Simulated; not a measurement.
`C[SiH2][Al]([CH3])[Cl]` + `[OH][GeH3]` → `C[SiH2][O][GeH3]` + `[CH3][AlH][Cl]`  (cleavage of the Si–Al bond)

Isolated molecules relaxed with PBE0-D4/def2-TZVP; ΔE leaves out vibrations. CBS: MP2 limit from def2 TZ/QZ plus the TZ coupled-cluster correction, frozen cores. DFT in def2-TZVPP. B3LYP here is the variant with VWN-RPA as its local correlation; programs differ in this. For Ge outer-core shells are correlated without core-valence functions, which leaves a few kJ/mol of doubt a bond. Scalar relativity is left out up to krypton. Each species was taken in one conformer, which may not be the lowest.

`C[SiH2][Al]([CH3])[Cl]`:

Z-matrix (Å, degrees):
```
C
Si 1 1.884
H 1 1.092 2 110.8
H 1 1.092 2 111.0 3 -120.0
H 1 1.092 2 111.0 3 120.0
Al 2 2.452 1 113.7 3 179.9
H 2 1.494 1 109.3 3 57.9
H 2 1.494 1 109.4 3 -58.0
Cl 6 2.114 2 115.9 1 179.1
C 6 1.945 2 126.4 1 -0.8
H 10 1.095 6 110.5 2 61.0
H 10 1.095 6 110.7 2 -56.7
H 10 1.092 6 112.5 2 -178.0
```

`[OH][GeH3]`:

Cartesian coordinates in Å:
```
O -0.510 -0.577 1.136
Ge 0.217 0.304 -0.233
H -0.957 -1.381 0.862
H 0.868 1.531 0.410
H -0.879 0.708 -1.239
H 1.261 -0.585 -0.935
```

`C[SiH2][O][GeH3]`:

Z-matrix (Å, degrees):
```
C
Si 1 1.858
H 1 1.092 2 110.8
H 1 1.093 2 110.4 3 -119.9
H 1 1.092 2 110.8 3 120.2
O 2 1.638 1 108.9 3 -60.1
H 2 1.493 1 110.4 3 179.1
H 2 1.493 1 110.4 3 60.6
Ge 6 1.774 2 133.9 1 179.8
H 9 1.533 6 105.6 2 -179.8
H 9 1.538 6 108.6 2 -60.0
H 9 1.538 6 108.6 2 60.5
```

`[CH3][AlH][Cl]`:

Cartesian coordinates in Å:
```
C -0.334 0.605 0.635
Al 0.444 -0.692 -0.577
Cl -0.257 -0.803 -2.558
H -0.762 0.104 1.510
H -1.118 1.201 0.166
H 0.434 1.288 1.014
H 1.593 -1.703 -0.190
```

```json
{"level": "PBE-D4", "ΔE (kcal/mol)": "-19.4", "difference from CCSD(T)/CBS": "6.5"}
{"level": "r2SCAN-D4", "ΔE (kcal/mol)": "-24.7", "difference from CCSD(T)/CBS": "1.2"}
{"level": "B3LYP-D4", "ΔE (kcal/mol)": "-25.8", "difference from CCSD(T)/CBS": "0.1"}
{"level": "ωB97X-V", "ΔE (kcal/mol)": "-25.7", "difference from CCSD(T)/CBS": "0.2"}
{"level": "ωB97M-V", "ΔE (kcal/mol)": "-27.1", "difference from CCSD(T)/CBS": "-1.2"}
{"level": "B2PLYP", "ΔE (kcal/mol)": "-26.9", "difference from CCSD(T)/CBS": "-1.0"}
{"level": "PBE0", "ΔE (kcal/mol)": "-21.5", "difference from CCSD(T)/CBS": "4.4"}
{"level": "B3LYP", "ΔE (kcal/mol)": "-25.7", "difference from CCSD(T)/CBS": "0.2"}
{"level": "HF/def2-TZVPP", "ΔE (kcal/mol)": "-32.2", "difference from CCSD(T)/CBS": "-6.3"}
{"level": "MP2/def2-TZVPP", "ΔE (kcal/mol)": "-27.6", "difference from CCSD(T)/CBS": "-1.7"}
{"level": "SCS-MP2/def2-TZVPP", "ΔE (kcal/mol)": "-28.5", "difference from CCSD(T)/CBS": "-2.6"}
{"level": "CCSD/def2-TZVPP", "ΔE (kcal/mol)": "-26.7", "difference from CCSD(T)/CBS": "-0.8"}
{"level": "SCS-MP2/def2-QZVPP", "ΔE (kcal/mol)": "-28.7", "difference from CCSD(T)/CBS": "-2.8"}
{"level": "HF/CBS(def2)", "ΔE (kcal/mol)": "-32.8", "difference from CCSD(T)/CBS": "-6.9"}
{"level": "MP2/CBS(def2)", "ΔE (kcal/mol)": "-27.7", "difference from CCSD(T)/CBS": "-1.8"}
{"level": "CCSD/CBS(def2)", "ΔE (kcal/mol)": "-26.8", "difference from CCSD(T)/CBS": "-0.9"}
{"level": "CCSD(T)/CBS", "ΔE (kcal/mol)": "-25.9", "difference from CCSD(T)/CBS": "0"}
```

Largest T1 diagnostic among the species: 0.011.

From PBE to PBE0 (25 % exact exchange), in def2-TZVPP and without D4, ΔE moves by −2.2 kcal/mol. In def2-TZVPP, CCSD(T) changes the Hartree–Fock value by +6.4 kcal/mol (the triples alone add +0.9 kcal/mol) and MP2 changes it by +4.6 kcal/mol.

CCSD(T)/CBS has its own doubt, a few kJ/mol and more with outer-core shells, so smaller differences from it don't rank the levels.

Wall times of runs on species here (6 to 13 atoms): PBE-D4/def2-TZVPP single point (4 runs), 0.4 to 2.7 s each on 2 to 4 threads; r2SCAN-D4/def2-TZVPP single point (4 runs), 0.75 to 5.5 s each on 2 to 4 threads; wB97X-V/def2-TZVPP single point (4 runs), 1 to 9 s each on 2 to 4 threads; PBE0-D4/def2-TZVP relaxation (4 runs), 2.2 to 30 s each on 2 to 4 threads; CCSD(T)/def2-QZVPP single point, 29 s on 4 threads; CCSD(T)/def2-TZVPP single point (4 runs), 2.5 s to 4 min each on 2 to 4 threads. They ran on various AMD EPYC, Arm Neoverse and Intel Xeon processors (where recorded). Some hosts were shared with other jobs. The program was a development build.
